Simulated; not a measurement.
All-electron atom: the einsteinium ion Es+ in [Rn] 5f11 6f1 (not the ground configuration). Calculated with a radial shooting solver on a logarithmic mesh with Libxc functionals: Dirac Kohn-Sham, Wu-Cohen GGA, spin-unpolarised, spherical densities, finite nucleus; open shells are shared between the two j in proportion to 2j + 1; Fermi nuclear charge, rms radius 5.85 fm (estimated from 0.836 A^(1/3) + 0.57 fm).

Radial electron density D(r) = 4 pi r^2 rho(r):

r (bohr),D(r) (e/bohr)
0.002862,103.2
0.004069,132.5
0.00574,154.4
0.008097,160.6
0.01142,149.9
0.01624,139.3
0.02291,155.8
0.03231,189.4
0.04595,186.0
0.06481,159.0
0.09142,183.9
0.129,175.6
0.1834,124.5
0.2587,143.8
0.3648,91.24
0.5146,50.86
0.7318,43.18
1.032,24.11
1.456,12.50
2.054,4.302
2.92,0.6715
4.119,0.08012
5.811,0.09749
8.262,0.1449
11.65,0.06993
16.44,0.007128
23.19,0.0001055

D(r) has 5 maxima, at r = 0.00759, 0.0376, 0.106, 0.259, 8.26 bohr, and minima at 0.0162, 0.0664, 0.186, 4.57 bohr, inside which lie 2.12, 10.80, 30.26, 97.04 electrons.

Timing: the calculation behind this took 0.38 s of wall time on one thread (processor not recorded).
